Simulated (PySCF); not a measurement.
## A ladder for the ionisation energy of Fr

Fr [Rn] 7s1 (2S) → Fr⁺ [Rn] (1S). Scalar values calculated with PySCF 2.14 in ANO-RCC-VTZP (spin-free X2C; valence: [Rn] frozen; valence and next inner shell: [Xe] 4f14 5d10 frozen). The spin-orbit shift comes from two-component X2C-1e calculations (generalised Hartree-Fock, GHF, and MP2 on its spinors, GMP2) in dyall-v2z: GMP2 gives 3.927 eV without and 3.934 eV with screened spin-orbit coupling, a shift of 0.007 eV (GHF: 0.010 eV). Sums use unrounded values; where a UHF row is shifted, it takes the GHF shift.

```json
{"method": "UHF", "scalar (eV)": "3.575"}
{"method": "MP2 (valence and next inner shell)", "scalar (eV)": "3.909"}
{"method": "SCS-MP2 (valence and next inner shell)", "scalar (eV)": "3.839"}
{"method": "CCSD (valence and next inner shell)", "scalar (eV)": "3.887"}
{"method": "CCSD(T) (valence and next inner shell)", "scalar (eV)": "3.912"}
{"method": "LDA", "scalar (eV)": "4.251"}
{"method": "PBE", "scalar (eV)": "4.114"}
{"method": "PBE0", "scalar (eV)": "4.027"}
{"method": "r2SCAN", "scalar (eV)": "3.912"}
```

Form a composite estimate from CCSD(T) (valence and next inner shell) and the spin-orbit shift, and compare it with the reference, 4.073 eV (measured; NIST Atomic Spectra Database, ionization energies).

3.912 + (0.007) = 3.919 eV, an error of -0.154 eV.

The errors of the correlated levels include the incompleteness of the basis and the frozen core, so a lower level can come closer by cancellation.
